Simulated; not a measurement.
Geometry optimisation, UKS PBE0/def2-SVP.

Input file:

```yaml
crystal:
  periodic: [false, false, false]
  atoms:
    - { symbol: Ge, position_ang: [-0.095465, 0.310401, -0.071148] }
    - { symbol: F, position_ang: [0.162381, -1.099188, 2.430678] }
    - { symbol: O, position_ang: [1.515472, -0.02642, -0.745703] }
    - { symbol: H, position_ang: [1.994062, -0.679926, -0.222737] }
    - { symbol: O, position_ang: [-0.764749, 1.39874, -1.287056] }
    - { symbol: H, position_ang: [-1.726412, 1.344386, -1.297414] }
    - { symbol: O, position_ang: [-1.173726, -1.112532, -0.073504] }
    - { symbol: H, position_ang: [-1.042016, -1.600516, 0.750089] }
    - { symbol: H, position_ang: [0.037853, -0.183445, 2.493694] }
magnetization:
  spin_polarized: true
  initial_magnetization: 1
basis:
  gaussian: { orbitals: def2-SVP }
hamiltonian:
  xc: pbe0
relax:
  f_tol: 0.03
  max_steps: 50
```

Command:

```bash
$ dft run input.yaml --threads 4 --pin off --max-ram 5120MiB --backend cpu --events-out ev --progress --plain --runs-dir out
```

Question: Where does it end, and by what steps?

Answer: The run ended unconverged. After 49 steps the energy has fallen by 0.557 eV; H9 moved furthest, 1.46 Å.

```tsv
step	energy less start (eV)	largest force component (eV/Å)	accepted
0	0.0000	0.278	yes
2	-0.0207	0.203	yes
4	-0.0242	0.771	yes
6	-0.0342	0.482	yes
8	-0.0370	0.355	no
10	-0.0421	0.110	yes
12	0.0310	1.654	no
14	-0.0471	0.310	yes
16	-0.0523	0.084	yes
18	-0.0597	0.129	yes
20	-0.0796	0.928	yes
22	-0.1153	2.062	no
24	-0.2129	0.705	yes
26	-0.2645	1.040	yes
28	-0.3438	0.565	yes
30	-0.4097	0.479	yes
32	-0.4610	0.318	yes
34	-0.4887	0.303	yes
36	-0.5069	0.213	yes
38	-0.5207	0.218	yes
40	-0.5180	0.295	no
42	-0.5406	0.159	yes
44	-0.5452	0.143	yes
46	-0.5497	0.397	no
48	-0.5552	0.081	yes
49	-0.5571	0.042	yes
```

```xyz
9
Properties=species:S:1:pos:R:3
Ge -0.349 0.797 0.033
F 1.166 -1.508 1.798
O 1.369 0.423 -0.113
H 1.603 -0.255 0.556
O -1.238 0.531 -1.488
H -1.033 1.181 -2.172
O -1.023 -0.547 1.053
H -1.830 -0.932 0.683
H 0.242 -1.339 1.626
```

The run took 100 s on 4 threads of Arm Neoverse V2, with other jobs on the host, peak memory 0.36 GiB.
